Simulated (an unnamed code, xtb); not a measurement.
# Ranking isomers of CH10AlNSi

6 gas-phase structures of CH10AlNSi, found in a search over its isomers (lower ones may exist). Each was relaxed with GFN2-xTB; where two conformers were screened, the lower at r2SCAN-D4/def2-SVP is listed:

A. `C[N@H+]([AlH3-])[SiH3]`, a singlet
B. `[CH3][AlH2-][NH2+][SiH3]`, a singlet
C. `C[NH2+][AlH2-][SiH3]`, a singlet
D. `[AlH3-][NH2+]C[SiH3]`, a singlet
E. `[NH3+][AlH2-][CH2][SiH3]`, a singlet
F. `C[SiH2][NH2+][AlH3-]`, a singlet

Problem. Estimate their order in r2SCAN-D4/def2-SVP energy at these geometries, lowest first.

Solution. Calculated order at r2SCAN-D4/def2-SVP: F (0.0), E (3.5), B (3.8), C (19.2), A (19.4), D (27.1) kcal/mol. Less than 1 kcal/mol parts E and B; C and A, so the order within those pairs means little.

Energies above the lowest of each column, in kcal/mol; the last columns are at PBE0-D3(BJ)/def2-SVP geometries and were run for some of them only (a dash: not run or not comparable):

```csv
structure,GFN2-xTB,HF/STO-3G,r2SCAN-D4/def2-SVP,PBE0-D3(BJ)/def2-SVP,CCSD(T)/def2-SVP + ΔMP2/def2-TZVPP
F,3.5,3.4,0.0,0.0,0.0
E,34.5,14.0,3.5,4.0,5.5
B,14.3,0.0,3.8,4.9,–
C,35.7,26.9,19.2,–,–
A,0.0,20.2,19.4,–,–
D,20.6,29.9,27.1,–,–
```

CCSD(T)/def2-SVP + ΔMP2/def2-TZVPP puts F lowest of those it was run on; GFN2-xTB picks A, HF/STO-3G picks B. Flexible structures stand in one conformer each, not always the lowest. E keeps a small imaginary mode. Frequencies (PBE0-D3(BJ)/def2-SVP) were run for E, F alone. ΔMP2 is the change of the MP2 energy from the smaller to the larger basis.

Over these structures GFN2-xTB departs from r2SCAN-D4/def2-SVP by 13.4 kcal/mol on average once a common shift is removed. The r2SCAN-D4/def2-SVP energy: about 1.1 s on a shared host (unnamed code).

Hardware for the timed runs behind this: 2 threads of Intel Xeon 6975P-C (Granite Rapids). The machines were shared, and the unnamed code was a development build.
